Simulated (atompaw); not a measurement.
## Plane-wave convergence, PAW (atompaw) potential for Ag (Z = 47)

silver (Ag), PAW, made with atompaw 4.2.0.5 (LDA (PW92), scalar-relativistic). Core [Kr], reference 4d10 5s0 5p0 (charge +1). Waves: 5s (bound, empty): rc 2.90 bohr; 5s channel at 0.4 Ry: rc 2.90 bohr; 5p (bound, empty): rc 3.00 bohr; 5p channel at -0.05 Ry: rc 3.00 bohr; 4d (bound): rc 1.50 bohr; 4d channel at 3.4 Ry: rc 1.50 bohr. Local part: ultrasoft scheme with l = 3 at -0.5 Ry, radius 2.55 bohr. Core correction: smooth core density matched at 3.00 bohr. Augmentation charge: besselshape compensation charge, radius 2.45 bohr; PAW radius 3.00 bohr; waves and projectors: custom polynom2 7 10 vanderbiltortho.

The pseudo-atom Hamiltonian at the reference potential is diagonalised in spherical Bessel functions j_l(qr) that vanish at 20 bohr, with q² up to the cutoff. All-electron valence levels (Ry): 5s -0.8540, 5p -0.4714, 4d -1.1701.

Problem. How do the lowest levels (Ry) of each channel move with the cutoff, and are there ghosts?

Solution.

| cutoff (Ry) | s #1 | p #1 | d #1 | d #2 | f #1 | Σ f·Δε (mRy) |
| --- | --- | --- | --- | --- | --- | --- |
| 8 | -0.8531 | -0.4707 | -0.2674 | -0.0922 | -0.0457 | 9025.6 |
| 18 | -0.8539 | -0.4713 | -1.0976 | -0.1377 | -0.0458 | 723.1 |
| 35 | -0.8540 | -0.4714 | -1.1636 | -0.1387 | -0.0458 | 63.7 |
| 55 | -0.8540 | -0.4714 | -1.1657 | -0.1388 | -0.0458 | 42.7 |
| 90 | -0.8540 | -0.4714 | -1.1668 | -0.1388 | -0.0458 | 31.1 |
| 140 | -0.8540 | -0.4714 | -1.1675 | -0.1388 | -0.0458 | 24.6 |
| 230 | -0.8540 | -0.4714 | -1.1693 | -0.1389 | -0.0458 | 6.1 |
| 400 | -0.8540 | -0.4714 | -1.1699 | -0.1389 | -0.0458 | 0.0 |

Result: no extra level below or beside the all-electron valence levels (s, p, d, f tested); 10 mRy is reached at 230 Ry and 1 mRy at over 300 Ry.

Run time: the atompaw run behind this needed 2 s on one thread (processor not recorded).
